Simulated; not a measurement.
Kinetic energies: the exact non-interacting value of the Kohn-Sham orbitals and orbital-free approximations, as 100 (|E| - |E exact|)/|E exact|, negative where the magnitude is too small. Species: Pd [Kr] 4d10; Ge4+ [Ar] 3d10; Sn3+ [Kr] 4d10 5s1; F2+ [He] 2s2 2p3; Rg [Rn] 5f14 6d10 7s1. Method: non-relativistic Kohn-Sham, exchange-only LDA, spin-polarised, spherical densities, point nucleus; computed with a radial shooting solver on a logarithmic mesh with Libxc functionals. Every spin shell is full or empty, so the densities are truly spherical. Functionals are evaluated on that one density, not self-consistently.

| functional | Pd | Ge4+ | Sn3+ | F2+ | Rg |
|---|---|---|---|---|---|
| exact (hartree) | 4931.01 | 2067.30 | 6013.43 | 96.6697 | 40057.0 |
| Thomas-Fermi | -5.43 | -6.19 | -5.29 | -8.77 | -4.14 |
| von Weizsacker | -57.33 | -51.67 | -58.46 | -23.21 | -68.32 |
| TF + vW | +37.24 | +42.13 | +36.25 | +68.02 | +27.53 |
| TF + vW/5 | +3.10 | +3.47 | +3.02 | +6.59 | +2.19 |
| LC94 | +0.06 | -0.07 | +0.07 | +0.11 | +0.04 |
| APBEK | +0.12 | +0.02 | +0.12 | +0.19 | +0.05 |
| Perdew 92 | -0.68 | -0.81 | -0.67 | -0.22 | -0.62 |
| Thakkar | -0.55 | -0.54 | -0.57 | +0.12 | -0.86 |
| LKT | +19.77 | +22.83 | +19.18 | +42.10 | +14.07 |
| Ernzerhof | -0.40 | -0.44 | -0.40 | +1.11 | -0.45 |

Cost: 5 timed runs behind this needed 0.19 to 0.82 s of wall time each (median 0.48 s), on one thread (processor not recorded).
